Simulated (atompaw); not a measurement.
**Logarithmic derivatives: Sr, PAW (atompaw)**

- Element: strontium
- Generator: atompaw 4.2.0.5
- Type: PAW
- Functional: LDA (PW92)
- Relativity: scalar-relativistic
- Frozen core: [Ar] 3d10
- Valence charge: 10
- Reference configuration: 4s2 4p6 4d0 5s2 5p0
- Partial waves: 4s (bound): rc 1.60 bohr; 5s (bound): rc 3.00 bohr; 4p (bound): rc 2.00 bohr; 5p (bound, empty): rc 3.00 bohr; 4d (bound, empty): rc 3.00 bohr; 4d channel at 0.2 Ry: rc 3.00 bohr
- Local potential: bessel scheme, radius 2.55 bohr
- Core correction: smooth core density matched at 2.05 bohr
- Augmentation charge: sinc compensation charge, radius 2.15 bohr; PAW radius 3.00 bohr; waves and projectors: custom polynom2 7 10 vanderbiltortho

The phase is arctan(r·u′/u) with u = r·R(r), unwrapped; energies in Ry, scanned from -5 to 5 Ry. A pole is an energy at which the radial function vanishes at the test radius. The pseudo phase is shifted by a multiple of π to meet the all-electron one at the reference energy, and phase errors are pseudo minus all-electron; the curves can meet again beyond the range given. Levels narrower than the energy grid can be missing from the lists of poles.

```json
{"channel": "s", "radius (bohr)": "3.00", "reference energy (Ry)": "-0.27", "poles, all-electron": "-2.96, 2.30", "poles, pseudo": "-2.96, 2.01", "unbroken range about the reference energy with phases within 0.05 rad": "below 2.6", "phase error 1 Ry above the reference energy (rad)": "-0.020"}
{"channel": "p", "radius (bohr)": "3.00", "reference energy (Ry)": "-0.10", "poles, all-electron": "-1.54, 3.31", "poles, pseudo": "-1.54, 2.73", "unbroken range about the reference energy with phases within 0.05 rad": "below 0.7", "phase error 1 Ry above the reference energy (rad)": "-0.100"}
{"channel": "d", "radius (bohr)": "3.00", "reference energy (Ry)": "-0.10", "poles, all-electron": "0.60", "poles, pseudo": "0.60", "unbroken range about the reference energy with phases within 0.05 rad": "below 2.0", "phase error 1 Ry above the reference energy (rad)": "+0.001"}
```

Phases in the p channel:

```json
{"E (Ry)": "-5.00", "all-electron": "1.410", "pseudo": "1.407"}
{"E (Ry)": "-4.76", "all-electron": "1.405", "pseudo": "1.402"}
{"E (Ry)": "-4.52", "all-electron": "1.399", "pseudo": "1.397"}
{"E (Ry)": "-4.28", "all-electron": "1.393", "pseudo": "1.391"}
{"E (Ry)": "-4.04", "all-electron": "1.387", "pseudo": "1.384"}
{"E (Ry)": "-3.80", "all-electron": "1.379", "pseudo": "1.376"}
{"E (Ry)": "-3.56", "all-electron": "1.370", "pseudo": "1.367"}
{"E (Ry)": "-3.32", "all-electron": "1.359", "pseudo": "1.356"}
{"E (Ry)": "-3.08", "all-electron": "1.346", "pseudo": "1.342"}
{"E (Ry)": "-2.84", "all-electron": "1.328", "pseudo": "1.325"}
{"E (Ry)": "-2.60", "all-electron": "1.304", "pseudo": "1.301"}
{"E (Ry)": "-2.36", "all-electron": "1.266", "pseudo": "1.262"}
{"E (Ry)": "-2.12", "all-electron": "1.186", "pseudo": "1.182"}
{"E (Ry)": "-1.88", "all-electron": "0.817", "pseudo": "0.809"}
{"E (Ry)": "-1.64", "all-electron": "-1.413", "pseudo": "-1.413"}
{"E (Ry)": "-1.40", "all-electron": "-1.674", "pseudo": "-1.675"}
{"E (Ry)": "-1.16", "all-electron": "-1.753", "pseudo": "-1.754"}
{"E (Ry)": "-0.92", "all-electron": "-1.804", "pseudo": "-1.806"}
{"E (Ry)": "-0.68", "all-electron": "-1.851", "pseudo": "-1.852"}
{"E (Ry)": "-0.44", "all-electron": "-1.904", "pseudo": "-1.904"}
{"E (Ry)": "-0.20", "all-electron": "-1.970", "pseudo": "-1.970"}
{"E (Ry)": "0.04", "all-electron": "-2.065", "pseudo": "-2.065"}
{"E (Ry)": "0.28", "all-electron": "-2.216", "pseudo": "-2.219"}
{"E (Ry)": "0.52", "all-electron": "-2.486", "pseudo": "-2.505"}
{"E (Ry)": "0.76", "all-electron": "-2.985", "pseudo": "-3.054"}
{"E (Ry)": "1.00", "all-electron": "-3.627", "pseudo": "-3.734"}
{"E (Ry)": "1.24", "all-electron": "-4.063", "pseudo": "-4.154"}
{"E (Ry)": "1.48", "all-electron": "-4.295", "pseudo": "-4.369"}
{"E (Ry)": "1.72", "all-electron": "-4.427", "pseudo": "-4.491"}
{"E (Ry)": "1.96", "all-electron": "-4.511", "pseudo": "-4.570"}
{"E (Ry)": "2.20", "all-electron": "-4.569", "pseudo": "-4.626"}
{"E (Ry)": "2.44", "all-electron": "-4.612", "pseudo": "-4.670"}
{"E (Ry)": "2.68", "all-electron": "-4.646", "pseudo": "-4.706"}
{"E (Ry)": "2.92", "all-electron": "-4.674", "pseudo": "-4.738"}
{"E (Ry)": "3.16", "all-electron": "-4.698", "pseudo": "-4.767"}
{"E (Ry)": "3.40", "all-electron": "-4.720", "pseudo": "-4.796"}
{"E (Ry)": "3.64", "all-electron": "-4.740", "pseudo": "-4.826"}
{"E (Ry)": "3.88", "all-electron": "-4.759", "pseudo": "-4.858"}
{"E (Ry)": "4.12", "all-electron": "-4.779", "pseudo": "-4.896"}
{"E (Ry)": "4.36", "all-electron": "-4.799", "pseudo": "-4.941"}
{"E (Ry)": "4.60", "all-electron": "-4.821", "pseudo": "-5.000"}
{"E (Ry)": "4.84", "all-electron": "-4.845", "pseudo": "-5.083"}
```

Run time: the atompaw run behind this took 7.5 s (wall time) on one thread (processor not recorded).
